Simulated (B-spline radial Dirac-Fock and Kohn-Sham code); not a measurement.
Characteristic X-ray lines: Bk⁴⁵⁺

System: the Bk⁴⁵⁺ ion, [Kr] 4d10 4f6.

Level of theory: Dirac-Fock (average of configuration) total-energy differences with a finite nucleus, the Breit interaction including its frequency dependence, and self-energy and vacuum-polarisation corrections; a radial atomic solver. A line energy is the difference of two single-hole energies; the list is a selection of electric-dipole transitions between resolved j subshells. Correlation energy is missing from these numbers.

```
 line  energy (eV)  wavelength (Å)
 K-N3     130545.0        0.094974
 K-N2     130193.5        0.095231
 K-M3     126627.1        0.097913
 K-M2     125450.6        0.098831
 K-L3     112128.6         0.11057
 K-L2     107190.2         0.11567
L1-N3      24248.4         0.51131
L1-N2      23896.9         0.51883
L2-N4      23645.3         0.52435
L2-N1      22818.1         0.54336
L1-M3      20330.5         0.60984
L2-M4      20054.3         0.61824
L1-M2      19154.0         0.64730
L3-N5      18773.5         0.66042
L3-N4      18706.9         0.66277
L3-N1      17879.7         0.69343
L2-M1      17858.2         0.69427
L3-M5      15344.7         0.80799
L3-M4      15115.9         0.82023
L3-M1      12919.8         0.95964
```

Values without a named source are computed, but for edge energies of neutral atoms, which are taken from tables.
